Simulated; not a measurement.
The numbers below are computed, except where a source is named.
All-electron atom: the copper ion Cu25+ in 1s1 2s2 3s1 (not the ground configuration).

Code: a radial shooting solver on a logarithmic mesh with Libxc functionals. Model: non-relativistic Kohn-Sham, OLYP, spin-polarised, spherical densities, point nucleus; open shells are filled with parallel spins first.

Energy parts (eV):
| part | energy |
|---|---|
| total | -17826.907 |
| kinetic | 17824.440 |
| electron-nucleus | -36248.000 |
| Hartree | 1021.470 |
| exchange-correlation | -424.817 |

Orbitals (lengths in bohr, moments of r in powers of bohr):
orbital	occ.	eigenvalue (eV)	<r^4>
1s up	1	-10872.55	0.00003246
1s down	0	-10723.18	0.00003350
2s up	1	-2497.518	0.004640
2s down	1	-2487.257	0.004694
2p up	0	-2452.659	0.002853
2p down	0	-2441.658	0.002902
3s up	1	-1061.874	0.1093
3s down	0	-1049.624	0.1114
4s up	0	-580.1585	1.087

The highest occupied level is 3s up at -1061.9 eV. The configuration is held as typed, so some empty levels lie below it. The electron density at the nucleus is 9792 e/bohr^3. Virial ratio -V/T = 2.00014. Spin moment in Bohr magnetons: 2. The density falls to 0.001 e/bohr^3 at r = 1.11 bohr.

The run behind this took 0.07 s of wall time on one thread (processor not recorded).
